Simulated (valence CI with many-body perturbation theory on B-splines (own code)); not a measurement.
Run record, Fr³⁸⁺

Calculated by valence CI with perturbative core correlation (CI+MBPT): three valence electrons over a frozen Dirac-Fock core [Kr] 4d10, radial functions for each j: 5 s, 5 p, 3 d, 3 f, with the one-electron correlation potential Σ1 (screened to all orders), the two-electron term Σ2, the three-electron term Σ3, Breit, model QED; selected single and double excitations, second order for the rest (own B-spline code, finite nucleus).

Command, and the settings that its task file holds:

```sh
python run_cv.py task.json out
```

```
atom Fr  Z=87  mass_number=223  rms_radius_fm=5.6951
core [Kr] 4d10
valence 4f3
avg = 1
basis = S
breit = 1
cap = 10000
capref = 1200
cscale = 1
de = 0.0
dress = 0
eps = 2e-08
h = 0.27
hh = 1
l2 = 3
lcore = 6
maxit = 60
n2 = 5
natural = 0
nlev = 20
nno = [2, 2, 1, 1, 0]
nroot = 26
nsp = [3, 3, 2, 2, 0]
pt2 = 1
qed = 1
rpa = 1
s1 = 1
s2 = 1
s3 = 1
screen = 1
tol = 2e-05
```

It took 59 s on 1 thread of Arm Neoverse N1 (shared host).

Log. The first blocks belong to the next ion, which gives the ionisation energy. Fields: 2J, parity (1 odd), roots, reference size, generating configurations, candidates as configurations/state functions, variational space P, stored matrix elements, Davidson steps; e2 is the range of second-order energies in hartree. The first line gives the box (bohr), its intervals, the orbitals and the steps of their self-consistent field. Window is the range of levels sought, series limit the energy at which the first omitted orbital would enter, core excitation an estimate of the first excitation out of the core, left out the lowest levels not solved, and shifts from estimates the range by which levels moved from their first estimate, all in cm⁻¹.

```
rmax 3.8 intervals 57 orbitals 27 references ['4f3', '4f2 5s', '4f2 5p', '4f2 5d', '4f 5s2'] scf 3 t 1.9
2J=8 par=0 roots 2 ref 24 generators 2 cand 57/57 P 71/71 nnz 0 it 0
2J=8 par=0 roots 2 ref 24 generators 4 cand 10/10 P 80/80 nnz 0 it 0
   second order: generators 6 cand 1/1 e2 -0.00000 -0.00000
2J=4 par=0 roots 2 ref 42 generators 3 cand 115/115 P 140/140 nnz 0 it 0
2J=4 par=0 roots 2 ref 42 generators 3 cand 17/17 P 154/154 nnz 0 it 0
   second order: generators 6 cand 3/3 e2 -0.00000 -0.00000
2J=10 par=0 roots 2 ref 10 generators 2 cand 23/23 P 32/32 nnz 0 it 0
2J=10 par=0 roots 2 ref 10 generators 4 cand 1/1 P 33/33 nnz 0 it 0
   second order: generators 8 cand 0/0 e2 -0.00000 -0.00000
reference levels 434, estimated 33, window 201567 1/cm; series limit 8090086, core excitation 2221667
2J=9 par=1 roots 5 ref 44 generators 4 cand 179/350 P 250/616 nnz 0 it 0
2J=9 par=1 roots 5 ref 44 generators 4 cand 98/187 P 314/754 nnz 0 it 0
   second order: generators 4 cand 34/49 e2 -0.00000 -0.00000
2J=3 par=1 roots 5 ref 38 generators 4 cand 158/312 P 277/636 nnz 0 it 0
2J=3 par=1 roots 5 ref 38 generators 4 cand 71/121 P 322/727 nnz 0 it 0
   second order: generators 4 cand 26/30 e2 -0.00000 -0.00000
2J=11 par=1 roots 4 ref 33 generators 3 cand 143/245 P 200/446 nnz 0 it 0
2J=11 par=1 roots 4 ref 33 generators 3 cand 74/105 P 237/512 nnz 0 it 0
   second order: generators 3 cand 37/39 e2 -0.00000 -0.00000
2J=5 par=1 roots 4 ref 50 generators 4 cand 191/435 P 272/741 nnz 0 it 0
2J=5 par=1 roots 4 ref 50 generators 4 cand 106/224 P 343/912 nnz 0 it 0
   second order: generators 4 cand 35/53 e2 -0.00000 -0.00000
2J=13 par=1 roots 3 ref 21 generators 2 cand 82/124 P 132/233 nnz 0 it 0
2J=13 par=1 roots 3 ref 21 generators 2 cand 50/71 P 145/261 nnz 0 it 0
   second order: generators 2 cand 37/43 e2 -0.00000 -0.00000
2J=7 par=1 roots 4 ref 52 generators 3 cand 238/546 P 234/675 nnz 0 it 0
2J=7 par=1 roots 4 ref 52 generators 3 cand 143/302 P 324/888 nnz 0 it 0
   second order: generators 3 cand 53/89 e2 -0.00000 -0.00000
2J=15 par=1 roots 3 ref 14 generators 3 cand 28/34 P 84/124 nnz 0 it 0
2J=15 par=1 roots 3 ref 14 generators 3 cand 15/16 P 85/126 nnz 0 it 0
   second order: generators 3 cand 14/14 e2 -0.00000 -0.00000
2J=1 par=1 roots 2 ref 19 generators 2 cand 130/176 P 207/327 nnz 0 it 0
2J=1 par=1 roots 2 ref 19 generators 2 cand 71/84 P 242/375 nnz 0 it 0
   second order: generators 2 cand 36/36 e2 -0.00000 -0.00000
left out: unestimated 300281, estimated 248873, shifts from estimates -0 to 0
operators 5.4
```

The Davidson iterations converged. The settings are bad on purpose, so the numbers may not be properties of the ion.

No measured spectrum was set against this ion. As an estimate, large intervals hold to a few tenths of a per cent, small ones and those within an open d or f shell to about a per cent. Only levels of the ground parity were solved; by the run's estimate the other parity begins above the list, which can be wrong where configurations are misplaced.

- Valence energy: -189.8489 hartree
- Ionisation energy: 1654.5 eV (NIST: 1670 ± 90 eV (theoretical))
- Reference configurations for the orbitals: 4f3, 4f2 5s, 4f2 5p, 4f2 5d, 4f 5s2
- Radial orbitals: 27
- Box radius: 3.829 bohr
- Largest variational space: 912
- Lowest levels: (4f5/2^3) J=9/2 0.000, (4f5/2^3) J=3/2 6.509, (4f5/2^2 4f7/2) J=11/2 [a] 8.665, (4f5/2^3) J=5/2 10.300, (4f5/2^2 4f7/2) J=9/2 [a] 12.426, (4f5/2^2 4f7/2) J=13/2 13.630, (4f5/2^2 4f7/2) J=5/2 [a] 14.598, (4f5/2^2 4f7/2) J=3/2 [a] 14.852, (4f5/2^2 4f7/2) J=7/2 [a] 14.957, (4f5/2^2 4f7/2) J=15/2 16.851, (4f5/2^2 4f7/2) J=7/2 [b] 17.480, (4f5/2^2 4f7/2) J=11/2 [b] 19.892, (4f5/2^2 4f7/2) J=1/2 19.948, (4f5/2^2 4f7/2) J=3/2 [b] 20.054 eV

Levels are named by their leading jj configuration (3d3/2^4 stands for four electrons in 3d with j = 3/2), which in mixed levels can hold well under half, so a name can repeat and another be missing. Letters in brackets count levels of one name in rising energy.
